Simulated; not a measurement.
AlH₅OSSi, SMILES `O[SiH]([AlH2])S`. Total charge 0; spin multiplicity 1.

Cartesian coordinates in Å:
```
O 0.1967 1.0127 1.9465
Si 0.0161 -0.3342 1.0144
Al -0.8940 -0.5413 -1.1956
S 1.5451 -0.3024 -0.7365
H -0.3398 1.7688 1.7011
H 0.5962 -1.4425 1.8149
H -1.1976 -1.9994 -1.7308
H -1.3422 0.8153 -1.8878
H 1.4195 1.0229 -0.9262
```

Question: What are the harmonic wavenumbers in cm⁻¹ at PBE0-D4/def2-TZVP (finite differences of forces, unscaled)? (An estimate is asked.)

Answer: The calculation gave: 120, 165, 187, 293, 318, 369, 396, 428, 498, 564, 600, 703, 729, 777, 886, 921, 1909, 1935, 2219, 2707, 3912.

Question: Is this a minimum?

Answer: Yes, all 21 modes are real.

Question: Give the ideal-gas thermochemistry at 298.15 K and 1 bar (rigid rotor, harmonic oscillator; point group C1, symmetry number 1).

Answer: Zero-point energy 123.4 kJ/mol; H(298) − E = 145.5 kJ/mol; entropy 349.0 J/(mol·K), of which translation 167.3, rotation 113.7, vibration 68.1; G(298) − E = 41.5 kJ/mol.

Question: And at 400, 500, 600, 800 and 1000 K?

Answer: 
```
T (K)  H − E (kJ/mol)  S (J/mol/K)  G − E (kJ/mol)
  400           158.4        386.1             4.0
  500           172.5        417.4           -36.2
  600           187.5        444.8           -79.4
  800           219.8        491.2          -173.1
 1000           254.2        529.5          -275.3
```

Wall times of runs on this molecule (9 atoms): PBE0-D4/def2-TZVP relaxation, 51 s; PBE0-D4/def2-TZVP vibrational analysis, 2.3 min. They ran on 2 threads of Arm Neoverse V2. The hosts were shared, and the program was a development build.
